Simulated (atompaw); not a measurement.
Pseudopotential generation for Pd (Z = 46): PAW (atompaw), PBEsol, scalar-relativistic.

| Quantity | Value |
| --- | --- |
| Element | Pd (Z = 46) |
| Generator | atompaw 4.2.0.5 |
| Type | PAW |
| Functional | PBEsol |
| Relativity | scalar-relativistic |
| Frozen core | [Ar] 3d10 |
| Valence charge | 18 |
| Reference configuration | 4s2 4p6 4d7 5s0 5p0 (charge +3) |
| Partial waves | 4s (bound): rc 1.20 bohr; 5s (bound, empty): rc 1.40 bohr; 4p (bound): rc 1.25 bohr; 5p (bound, empty): rc 2.05 bohr; 4d (bound): rc 2.05 bohr; 4d channel at 1.2 Ry: rc 2.05 bohr |
| Local potential | bessel scheme, radius 1.45 bohr |
| Core correction | smooth core density matched at 1.85 bohr |
| Augmentation charge | besselshape compensation charge, radius 1.70 bohr; PAW radius 2.05 bohr; waves and projectors: custom rrkj vanderbiltortho |

All-electron outer shells of the reference configuration (PBEsol, scalar-relativistic, ld1.x):

```csv
shell,level (eV),outermost node (bohr),outermost maximum (bohr)
3d,-367.27,–,0.28
4s,-125.97,0.45,0.85
4p,-91.37,0.46,0.90
4d,-41.62,0.45,1.06
5s,-30.46,1.12,2.14
5p,-23.00,1.24,2.51
```

Question: Does the generator finish with these settings?

Answer: Yes, a potential is produced.

Question: Estimate the cutoffs (Ry, on a coarse ladder) from which the occupation-weighted sum of valence levels, in a spherical-Bessel basis at the reference potential, stays within 10 and 1 mRy of its value at 400 Ry.

Answer: 50 Ry and 100 Ry.

Question: Does the potential have ghost states?

Answer: No extra level below or beside the all-electron valence levels (s, p, d, f tested).

Question: Is the overlap operator S = 1 + Σ q|β⟩⟨β| positive definite (Bessel basis up to 400 Ry)?

Answer: Barely: its lowest eigenvalue is 0.017 (s channel).

Question: Which valence shell sets the plane-wave cutoff?

Answer: 4p: its level needs 55 Ry to come within 1 mRy, against 40 Ry for 4s.

The atompaw run behind this needed 1.9 s (wall time) on one thread (processor not recorded).
